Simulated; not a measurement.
Nudged elastic band run: SiC₁₈Cl₂

input.yaml

```yaml
crystal:
  lattice:
    - [7.398, 0.0, 0.0]
    - [-3.699, 6.406856, 0.0]
    - [0.0, 0.0, 13.0]
  atoms:
    - { symbol: C, position: [0.0003948, 0.00233179, 0.05419937] }
    - { symbol: C, position: [0.22428758, 0.11428213, 0.05428423] }
    - { symbol: C, position: [0.00155413, 0.33692211, 0.05422719] }
    - { symbol: C, position: [0.22304343, 0.44768678, 0.05417914] }
    - { symbol: C, position: [0.00160157, 0.66902575, 0.05418943] }
    - { symbol: C, position: [0.22299598, 0.77969926, 0.0541731] }
    - { symbol: C, position: [0.33490309, 0.003527, 0.0542446] }
    - { symbol: C, position: [0.55640826, 0.11430377, 0.05433833] }
    - { symbol: C, position: [0.3349431, 0.33574283, 0.0542315] }
    - { symbol: C, position: [0.55634914, 0.44649371, 0.05427448] }
    - { symbol: C, position: [0.33374051, 0.66900182, 0.05420507] }
    - { symbol: C, position: [0.55758474, 0.78096737, 0.05421303] }
    - { symbol: C, position: [0.66833154, 0.00236569, 0.05423022] }
    - { symbol: C, position: [0.88973673, 0.113097, 0.05422492] }
    - { symbol: C, position: [0.66703341, 0.33570078, 0.05441946] }
    - { symbol: C, position: [0.89093978, 0.44764662, 0.05426066] }
    - { symbol: C, position: [0.6682957, 0.67031776, 0.05418495] }
    - { symbol: C, position: [0.88977331, 0.78103505, 0.05418567] }
    - { symbol: Si, position: [0.446658, 0.22318617, 0.31715154] }
    - { symbol: Cl, position: [0.5045942, 0.45636731, 0.42425705] }
    - { symbol: Cl, position: [0.4086321, -0.02010378, 0.41278807] }
basis:
  ecutwfc: 420.0
kpoints:
  mp_grid: { grid: [2, 2, 1] }
hamiltonian:
  xc: pbesol
  pseudopotentials: { kind: paw, paw: { folder: soft_1 } }
scf:
  occupations: { method: fermi_dirac, width: 0.05 }
  lower_state_search: "off"
neb:
  images: 7
  f_tol: 0.03
  initial_path: idpp
  max_iterations: 31
  spring: 10.0
  final_atoms:
    - { symbol: C, position: [0.0324622, 0.02192766, 0.06298786] }
    - { symbol: C, position: [0.25604193, 0.13372599, 0.06465359] }
    - { symbol: C, position: [0.0336193, 0.35652749, 0.06196327] }
    - { symbol: C, position: [0.25527619, 0.46737172, 0.06191624] }
    - { symbol: C, position: [0.03377676, 0.68872775, 0.06196066] }
    - { symbol: C, position: [0.25514155, 0.79941605, 0.06189282] }
    - { symbol: C, position: [0.36715667, 0.02272174, 0.06293191] }
    - { symbol: C, position: [0.58879261, 0.13386365, 0.06230414] }
    - { symbol: C, position: [0.367284, 0.35605814, 0.06291505] }
    - { symbol: C, position: [0.58862858, 0.46645612, 0.06226163] }
    - { symbol: C, position: [0.36636359, 0.68885018, 0.06172341] }
    - { symbol: C, position: [0.58956848, 0.8004669, 0.06195328] }
    - { symbol: C, position: [0.70048737, 0.02206463, 0.062011] }
    - { symbol: C, position: [0.92181365, 0.13297542, 0.06230567] }
    - { symbol: C, position: [0.69959357, 0.35548028, 0.06224301] }
    - { symbol: C, position: [0.9228957, 0.46714077, 0.06182667] }
    - { symbol: C, position: [0.70033482, 0.68990995, 0.06199324] }
    - { symbol: C, position: [0.92194666, 0.80050856, 0.06231694] }
    - { symbol: Si, position: [0.33678075, 0.17319387, 0.290934] }
    - { symbol: Cl, position: [0.13110789, 0.28444807, 0.32297637] }
    - { symbol: Cl, position: [0.14340762, -0.14594185, 0.32300621] }
  order_check: true
```

Launched with:

```bash
$ dft run input.yaml --threads 1 --pin off --max-ram 3072MiB --backend cpu --events-out ev --progress --plain --runs-dir out
```

Output, in part (warnings, iteration lines):

```
NEB end point (image 0): max|allowed force component| = 1.058e-2 eV/Å (the criterion of neb.relax_end_points is 1.000e-2)
NEB end point (image 8): max|allowed force component| = 2.376e-2 eV/Å (the criterion of neb.relax_end_points is 1.000e-2)
NEB iter   1: max|band force component| = 8.068e-1 eV/Å  barrier→ = 0.0281 eV  barrier← = 0.1346 eV  Δτ_max = 0.1571 Å  (117 SCF iters)
NEB iter   2: max|band force component| = 1.520e-1 eV/Å  barrier→ = 0.0001 eV  barrier← = 0.1066 eV  CI = image 1  Δτ_max = 0.0713 Å  (59 SCF iters)
NEB iter   3: max|band force component| = 1.058e-1 eV/Å  barrier→ = -0.0003 eV  barrier← = 0.1062 eV  CI = image 1  Δτ_max = 0.1117 Å  (52 SCF iters)
NEB iter   4: max|band force component| = 1.703e-1 eV/Å  barrier→ = -0.0005 eV  barrier← = 0.1060 eV  CI = image 1  Δτ_max = 0.0550 Å  (54 SCF iters)
NEB iter   5: max|band force component| = 8.709e-2 eV/Å  barrier→ = -0.0003 eV  barrier← = 0.1062 eV  CI = image 1  Δτ_max = 0.0550 Å  (47 SCF iters)
NEB iter   6: max|band force component| = 2.315e-2 eV/Å  barrier→ = -0.0003 eV  barrier← = 0.1062 eV  CI = image 1  CI's point: of a kind that is not told: the force calls were inconclusive, a negative curvature could not be distinguished from the path's own, the only one lies far off the path, or fixed occupations may fill a level only in part  Δτ_max = 0.0000 Å  (424 SCF iters)
```

It converged. The highest image is an end point: on this band no image between the ends rises above it. Limits of this set-up: coarse k mesh, slab without dipole correction, PAW files made for another functional.

Final band:

| image | path coordinate (Å) | energy (eV) |
| --- | --- | --- |
| 0 | 0.00 | 0.000 |
| 1 | 0.28 | 0.000 |
| 2 | 0.79 | -0.006 |
| 3 | 1.29 | -0.018 |
| 4 | 1.79 | -0.034 |
| 5 | 2.30 | -0.054 |
| 6 | 2.80 | -0.077 |
| 7 | 3.31 | -0.098 |
| 8 | 3.81 | -0.106 |

Time of the run: 12 min on 1 thread of Arm Neoverse V2 (shared host), peak memory 1.3 GiB.
